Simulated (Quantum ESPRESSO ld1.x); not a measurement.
Rn+, 85 electrons, occupied as [Hg] 6p5. Calculated with ld1.x of Quantum ESPRESSO 7.5: Dirac Kohn-Sham, PBEsol, spin-unpolarised, spherical densities, point nucleus; open shells fill j = l - 1/2 first.

Unscreened Slater integrals over Kohn-Sham orbitals (eV). Large and small components are both included. Empty in this configuration: 7s1/2.

\begin{tabular}{lr}
integral & value \\ \hline
F0(6p3/2,6p3/2) & 10.069 \\
F2(6p3/2,6p3/2) & 5.4635 \\
F0(6p3/2,6p1/2) & 10.657 \\
G2(6p3/2,6p1/2) & 5.5518 \\
F0(6p3/2,6s1/2) & 11.278 \\
G1(6p3/2,6s1/2) & 6.5976 \\
F0(6p3/2,5d5/2) & 12.459 \\
F2(6p3/2,5d5/2) & 3.8289 \\
G1(6p3/2,5d5/2) & 1.2300 \\
G3(6p3/2,5d5/2) & 1.1154 \\
F0(6p3/2,7s1/2) & 6.1315 \\
G1(6p3/2,7s1/2) & 0.81695 \\
F0(6p1/2,6p1/2) & 11.404 \\
F0(6p1/2,6s1/2) & 12.223 \\
G1(6p1/2,6s1/2) & 8.2154 \\
F0(6p1/2,5d5/2) & 13.881 \\
G3(6p1/2,5d5/2) & 1.7440 \\
F0(6p1/2,7s1/2) & 6.2321 \\
G1(6p1/2,7s1/2) & 0.51709 \\
F0(6s1/2,6s1/2) & 13.301 \\
F0(6s1/2,5d5/2) & 15.718 \\
G2(6s1/2,5d5/2) & 3.0917 \\
F0(6s1/2,7s1/2) & 6.3391 \\
G0(6s1/2,7s1/2) & 0.28076 \\
F0(5d5/2,5d5/2) & 22.449 \\
F2(5d5/2,5d5/2) & 11.835 \\
F4(5d5/2,5d5/2) & 7.9805 \\
F0(5d5/2,7s1/2) & 6.5965 \\
G2(5d5/2,7s1/2) & 0.26068 \\
F0(7s1/2,7s1/2) & 5.0487 \\
\end{tabular}

Time and hardware: the run behind this needed 0.88 s of wall time on one thread (processor not recorded).
